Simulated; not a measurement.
Species: Ds I. Configuration: [Rn] 5f14 6d9 7s1 (a chosen configuration; the ground configuration is not known). Method: scalar-relativistic Kohn-Sham, PBE, spin-polarised, spherical densities, point nucleus; open shells are filled with parallel spins first (spin-orbit coupling, left out, can overturn this in heavy ions); computed with a radial shooting solver on a logarithmic mesh with Libxc functionals.

Radial electron density D(r) = 4 pi r^2 rho(r):

r (bohr)   D(r) (e/bohr)   spin D(r)
0.0008552          54.59     0.00189
0.001004           63.80     0.00218
0.001168           73.56     0.00247
0.001371           84.88     0.00278
0.001596           96.51     0.00308
0.001873           109.5     0.00338
0.002198           122.8     0.00364
0.002559           135.3     0.00381
0.003003           147.6     0.00387
0.003496           157.9     0.00379
0.004102           166.3     0.00352
0.004776           171.3     0.00307
0.005604           172.6     0.00238
0.006524           170.0     0.00158
0.007656           163.9    0.000687
0.008985           155.6  -0.0000742
0.01046            148.2   -0.000441
0.01227            144.1   -0.000181
0.01429            146.5    0.000881
0.01677            157.8     0.00290
0.01952            176.4     0.00547
0.02291            200.1     0.00835
0.02667            219.7      0.0107
0.0313             229.4      0.0126
0.03673            223.3      0.0147
0.04276            205.9      0.0185
0.05018            186.8      0.0260
0.05841            181.3      0.0358
0.06855            194.7      0.0434
0.0798             216.7      0.0402
0.09365            227.9      0.0224
0.109              213.2     0.00150
0.1279             179.6    -0.00263
0.1501             155.3      0.0249
0.1748             158.2      0.0623
0.2051             174.1      0.0729
0.2388             171.5      0.0435
0.2802             138.0      0.0138
0.3262             97.04      0.0347
0.3828             72.57      0.0950
0.4457             70.26       0.128
0.523              71.92       0.109
0.6137             64.03      0.0782
0.7145             49.93      0.0838
0.8384             36.12       0.135
0.9761             26.99       0.233
1.145              20.32       0.413
1.333              15.25       0.650
1.565              10.80       0.890
1.822              7.487        1.01
2.138              4.909       0.966
2.509              3.059       0.773
2.921              1.812       0.529
3.427             0.9381       0.297
3.99              0.4440       0.143
4.682             0.1747      0.0548
5.451            0.06139      0.0178
6.397            0.01671     0.00410
7.447           0.003889    0.000705
8.739          0.0006462   0.0000581

D(r) has 5 maxima, at r = 0.00543, 0.0318, 0.0929, 0.219, 0.507 bohr, and minima at 0.0126, 0.0566, 0.159, 0.421 bohr, inside which lie 1.78, 10.49, 30.27, 62.92 electrons.

Timing: the calculation behind this took 0.42 s of wall time on one thread (processor not recorded).
